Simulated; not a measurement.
## Computed against measured: atomisation enthalpy at 298 K

8 molecules with halogens; the atomisation enthalpy at 298 K in kJ/mol, computed less measured. Shapes, held fixed at every level: PBE0-D4/def2-TZVP. Flexible molecules stand in one conformer, not always the lowest. Thermal terms are harmonic and unscaled (PBE0-D4/def2-TZVP); the spin-orbit lowering of the free atoms is taken from their spectra. Programs: an electronic-structure code. Measured values: Active Thermochemical Tables, CRC Handbook of Chemistry and Physics, NIST-JANAF tables.

Levels: A = HF/def2-SVP; B = B2PLYP/def2-TZVPP; C = MP2/def2-SVP.

```
                         molecule  from tabulated heats      A    B     C
         S2F2 (Difluorodisulfane)                  1049   -709  -52  -211
  SiBr4 (SMILES Br[Si](Br)(Br)Br)                  1313   -452  -57   -86
   CHCl2F (dichlorofluoromethane)                  1541   -549  -33   -68
     GeI4 (germanium tetraiodide)                   856   -417  -32   -65
     PF5 (pentafluorophosphorane)                  2308   -979  -61  -211
           C2H3IO (acetyl iodide)                  2570   -814  -28   -83
Si(CH3)F3 (methyltrifluorosilane)                  3292   -851   -2  -118
    C3H6Cl2 (1,3-dichloropropane)                  3860  -1021  -59  -162
```

(1) Sum up the errors.

## Answers

(1) 
```csv
level,kind,mean error,mean absolute error,worst case
HF/def2-SVP,Hartree–Fock,-724.0,724.0,C3H6Cl2
B2PLYP/def2-TZVPP,double hybrid,-40.5,40.5,PF5
MP2/def2-SVP,perturbation theory,-125.5,125.5,S2F2
```

On this set B2PLYP/def2-TZVPP has the smallest mean absolute error and HF/def2-SVP the largest. HF/def2-SVP is too low in 8 of 8; B2PLYP/def2-TZVPP is too low in 8 of 8; MP2/def2-SVP is too low in 8 of 8. The heats of SiBr4, GeI4, PF5, C2H3IO, C3H6Cl2 come from older tables and can be uncertain by 10 kJ/mol or more. The molecules' own spin-orbit binding is left out, so errors for heavy halides read too negative. The tabulated values of S2F2, Si(CH3)F3 are in doubt (older tables, estimates, or at odds with other calculations) and kept here. Over the 6 molecules whose values aren't doubted the mean absolute errors are A 705.3; B 45.0; C 112.5. For HF/def2-SVP the error grows with the size of the molecule. Hartree–Fock lacks correlation and underbinds. Correlated wave functions converge slowly with the basis. For atoms past krypton def2 sets carry core potentials with scalar relativity. Relativity is left out for Br, Ge. Outer-core shells of Br, Ge, I are correlated in most correlated rows, in sets that cover them unevenly. The set is small.

Time and hardware: 24 timed runs behind this (inputs of 4 to 11 atoms) took 0.5 s to 2.8 min of wall time each (median 6.5 s), on 2 to 4 threads of various AMD EPYC and Arm Neoverse processors (where recorded), plus one NVIDIA H100 GPU for 4 of the runs. Launch command of the longest: `dft run in.yaml --threads 4 --pin off --events-out ev --progress --plain --max-ram 10444MiB`. Some hosts and some GPUs were shared, so the times are rough. The program was a development build.
